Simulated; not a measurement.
Nb(NEt)Cl3 (C₂H₅Cl₃NNb). Total charge 0; triplet. Geometry B3LYP-D4/def2-SVP.

```xyz
12

Nb    1.147   -1.847    0.198
N     0.639   -0.005    0.382
C     0.076    1.276    0.382
C    -1.255    1.243   -0.418
H    -0.142    1.612    1.416
H     0.757    2.009   -0.094
H    -1.693    2.252   -0.413
H    -1.070    0.934   -1.457
H    -1.963    0.539    0.043
Cl    3.036   -2.848    1.099
Cl    1.193   -2.164   -2.111
Cl   -0.724   -3.001    0.973
```

In the def2 sets Nb takes a core potential, while STO-3G treats all electrons; there is no spin–orbit coupling. At PBE0-D4/def2-TZVP a singlet of charge 0 lies 2.77 eV below the triplet, each at its own geometry.

Question: Estimate the α-spin orbital energies around the gap (eV) with HF/STO-3G, revPBE-D4/def2-TZVP, r2SCAN-D4/def2-TZVP, PBE0-D4/def2-TZVP, ωB97M-V/def2-TZVP.

Answer: 
| orbital | HF/STO-3G | revPBE-D4/def2-TZVP | r2SCAN-D4/def2-TZVP | PBE0-D4/def2-TZVP | ωB97M-V/def2-TZVP |
| --- | --- | --- | --- | --- | --- |
| HOMO−5 | -11.33 | -7.99 | -8.48 | -9.56 | -11.86 |
| HOMO−4 | -11.23 | -7.90 | -8.35 | -9.40 | -11.75 |
| HOMO−3 | -10.53 | -7.48 | -7.94 | -8.97 | -11.21 |
| HOMO−2 | -10.39 | -7.42 | -7.93 | -8.96 | -11.10 |
| HOMO−1 | -10.13 | -6.79 | -7.19 | -8.23 | -10.50 |
| HOMO | -7.55 | -3.89 | -4.38 | -5.62 | -7.97 |
| LUMO | 3.19 | -3.24 | -3.36 | -2.66 | -0.62 |
| LUMO+1 | 3.92 | -2.61 | -2.70 | -2.01 | 0.00 |
| LUMO+2 | 4.10 | -2.29 | -2.37 | -1.70 | 0.16 |
| LUMO+3 | 4.38 | -2.24 | -2.32 | -1.67 | 0.25 |
| LUMO+4 | 9.55 | -0.34 | 0.07 | 0.21 | 1.37 |
| LUMO+5 | 13.05 | 0.18 | 0.83 | 0.82 | 1.78 |
| β HOMO | -8.40 | -6.52 | -6.89 | -7.89 | -10.06 |
| β LUMO | 2.16 | -6.01 | -5.80 | -5.06 | -3.16 |

Cost: 5 timed runs behind this (inputs of 12 atoms) needed 1.4 to 93 s of wall time each (median 30 s), on 4 threads of Arm Neoverse V2. Of these: revPBE-D4/def2-TZVP single point, 16 s; PBE0-D4/def2-TZVP single point, 30 s; r2SCAN-D4/def2-TZVP single point, 36 s; wB97M-V/def2-TZVP single point, 93 s. Launch command: `dft run in.yaml --threads 4 --pin off --events-out ev --progress --plain --max-ram 8704MiB`. Each time covers all that its run computed. The hosts were shared, and the program was a development build.
